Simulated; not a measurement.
Initial-state core-level shifts of the berkelium ion Bk+ when its valence configuration changes from [Rn] 5f9 7s1. Calculated with a radial shooting solver on a logarithmic mesh with Libxc functionals: scalar-relativistic Kohn-Sham, BLYP, spin-polarised, spherical densities, finite nucleus; open shells are filled with parallel spins first (spin-orbit coupling, left out, can overturn this in heavy ions); Fermi nuclear charge, rms radius 5.82 fm (estimated from 0.836 A^(1/3) + 0.57 fm). Shifts are changes of the shell-averaged eigenvalues in eV (positive: less bound); the change of the density at the nucleus, which sets a Mossbauer isomer shift, is in e/bohr^3, on a base of 1.055e+07.

valence,3s,3p,4p,5s,density at nucleus
5f10,+5.139,+5.140,+5.131,+5.129,-339
5f8.5 6d0.5 7s1,-2.510,-2.511,-2.494,-2.467,+69
5f9 6d1,+0.939,+0.939,+0.941,+0.954,-256
5f8 6d1 7s1,-5.139,-5.140,-5.099,-5.031,+144
5f8.5 6d0.5 7p1,-4.065,-4.065,-4.053,-4.029,-206
5f8 7s1 7p1,-8.041,-8.041,-8.003,-7.942,+173
5f7 6d1 7p2,-15.263,-15.263,-15.152,-14.952,-1
5f8 7s2,-6.595,-6.596,-6.555,-6.497,+446
5f7.5 6d0.5 7s1 7p1,-10.867,-10.868,-10.795,-10.674,+256

Run times: 10 timed runs behind this took 0.46 to 0.5 s of wall time each (median 0.48 s), on one thread (processor not recorded).
